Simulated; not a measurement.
All-electron atom: Cr3+ in [Ne] 3s1.75 3p6 3d3.25 (fractional occupations, a model configuration). All-electron calculation, scalar-relativistic Kohn-Sham, SOGGA, spin-polarised, spherical densities, finite nucleus; open shells are filled with parallel spins first; Fermi nuclear charge, rms radius 3.6452 fm. Program: a radial shooting solver on a logarithmic mesh with Libxc functionals.

Normalised radial functions P(r) = r R(r), r in bohr:

| r | 2p down | 3s up | 4s up |
|---|---|---|---|
| 0.004593 | 0.0092 | 0.1125 | 0.0432 |
| 0.005934 | 0.0149 | 0.1400 | 0.0538 |
| 0.007726 | 0.0244 | 0.1735 | 0.0667 |
| 0.009981 | 0.0393 | 0.2106 | 0.0810 |
| 0.013 | 0.0637 | 0.2525 | 0.0970 |
| 0.01679 | 0.1008 | 0.2935 | 0.1128 |
| 0.02186 | 0.1600 | 0.3307 | 0.1270 |
| 0.02824 | 0.2465 | 0.3530 | 0.1355 |
| 0.03677 | 0.3767 | 0.3490 | 0.1339 |
| 0.0475 | 0.5536 | 0.3037 | 0.1162 |
| 0.06185 | 0.7952 | 0.1984 | 0.0754 |
| 0.08053 | 1.0920 | 0.0254 | 0.0084 |
| 0.104 | 1.4068 | -0.1963 | -0.0770 |
| 0.1355 | 1.7033 | -0.4369 | -0.1690 |
| 0.175 | 1.8834 | -0.6033 | -0.2305 |
| 0.2278 | 1.8725 | -0.6020 | -0.2239 |
| 0.2943 | 1.6320 | -0.3580 | -0.1204 |
| 0.3832 | 1.1953 | 0.1277 | 0.0755 |
| 0.495 | 0.7206 | 0.6808 | 0.2815 |
| 0.6446 | 0.3297 | 1.0973 | 0.3896 |
| 0.8327 | 0.1126 | 1.1730 | 0.2935 |
| 1.084 | 0.0247 | 0.9238 | -0.0157 |
| 1.401 | 0.0034 | 0.5485 | -0.3992 |
| 1.824 | 0.0002 | 0.2299 | -0.6882 |
| 2.375 | 0.0000 | 0.0646 | -0.7290 |
| 3.068 | 0.0000 | 0.0117 | -0.5432 |
| 3.994 | 0.0000 | 0.0011 | -0.2706 |
| 5.16 | 0.0000 | 0.0000 | -0.0883 |
| 6.719 | 0.0000 | 0.0000 | -0.0160 |

2p down: eigenvalue -600.00 eV, 0 radial nodes, <r> = 0.260 bohr, 90 % of the charge inside 0.426 bohr. 3s up: eigenvalue -114.36 eV, 2 radial nodes at r = 0.0832, 0.361 bohr, <r> = 0.887 bohr, 90 % of the charge inside 1.32 bohr. 4s up (empty): eigenvalue -29.369 eV, 3 radial nodes at r = 0.0828, 0.349, 1.07 bohr, <r> = 2.40 bohr, 90 % of the charge inside 3.47 bohr.

The run behind this took 0.19 s of wall time on one thread (processor not recorded).
